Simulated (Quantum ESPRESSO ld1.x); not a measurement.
Cm III, configuration [Rn] 5f8 (the NIST ground configuration). All-electron calculation, scalar-relativistic Kohn-Sham, LDA (Slater exchange, VWN5 correlation), spin-polarised, spherical densities, point nucleus; open shells are filled with parallel spins first. Program: ld1.x of Quantum ESPRESSO 7.5.

X-ray form factor f0, the Fourier transform of the density (f0(0) = 94):

sin(theta)/lambda (1/angstrom)  f0 (electrons)
0.05                                    93.000
0.1                                     90.210
0.15                                    86.165
0.2                                     81.490
0.25                                    76.707
0.3                                     72.150
0.4                                     64.205
0.5                                     57.750
0.6                                     52.380
0.8                                     43.820
1                                       37.338
1.25                                    31.102
1.5                                     26.094
2                                       18.854

The run behind this took 2.3 s (wall time) on one thread (processor not recorded).
